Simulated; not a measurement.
Reactions of FGaH₂OS, SMILES `[OH][Ga]([F])[SH]`.

Program: an electronic-structure code. Geometries: PBE0-D4/def2-TZVP. ΔE: electronic, gas phase. CBS: MP2 limit from def2 TZ/QZ plus the TZ coupled-cluster correction, frozen cores. This one scheme is used for every species. DFT in def2-TZVPP. B3LYP here is the variant with VWN-RPA as its local correlation; programs differ in this. Elements past krypton have def2 core potentials. For Cd, Ga outer-core shells are correlated without core-valence functions, which leaves a few kJ/mol of doubt a bond. Scalar relativity is left out up to krypton. One conformer a species, not always the lowest.

| reaction | ωB97M-V (kJ/mol) | B3LYP-D4 (kJ/mol) | CCSD(T)/CBS(def2) (kJ/mol) |
| --- | --- | --- | --- |
| `[OH][Ga]([F])[SH]` + `[SiH3]OB(S)Cl` → `[OH][Ga]([SH])[O][SiH3]` + `FB(S)Cl` | 8 | 9 | 6 |
| `[OH][Ga]([F])[SH]` + `CNC` → `C[N](C)[Ga]([F])[SH]` + H₂O | 17 | 14 | 8 |
| `[OH][Ga]([F])[SH]` + `CC=S` → `[F][GaH][SH]` + `CC(O)=S` | 38 | 39 | 54 |
| `[OH][Ga]([F])[SH]` + `CBOCC` → `[CH3][Ga]([F])[SH]` + `CBOCO` | 71 | 72 | 76 |
| `[OH][Ga]([F])[SH]` + `C[CH2][Cd][F]` → `C[CH2][Ga]([F])[SH]` + `[OH][Cd][F]` | 47 | 48 | 43 |
| `[OH][Ga]([F])[SH]` + `O[SiH]([AlH2])CF` → `[OH][Ga]([OH])[SH]` + `FC[SiH](F)[AlH2]` | -15 | -16 | -20 |
| `[OH][Ga]([F])[SH]` + `N[SiH](N)Cl` → `[NH2][Ga]([F])[SH]` + `N[SiH](O)Cl` | -25 | -23 | -27 |

Largest T1 diagnostic: 0.017, for `[OH][Cd][F]`.

Wall-clock times of runs on species here (3 to 14 atoms): PBE0-D4/def2-TZVPP single point (22 runs), 0.2 to 7.5 s each on 2 to 4 threads, plus one NVIDIA H100 GPU for one of the runs; PBE0-D4/def2-TZVP vibrational analysis (17 runs), 0.8 s to 5 min each on 2 to 4 threads. They ran on various AMD EPYC and Arm Neoverse processors (where recorded). Some hosts and some GPUs were shared, so the times are rough. The program was a development build.
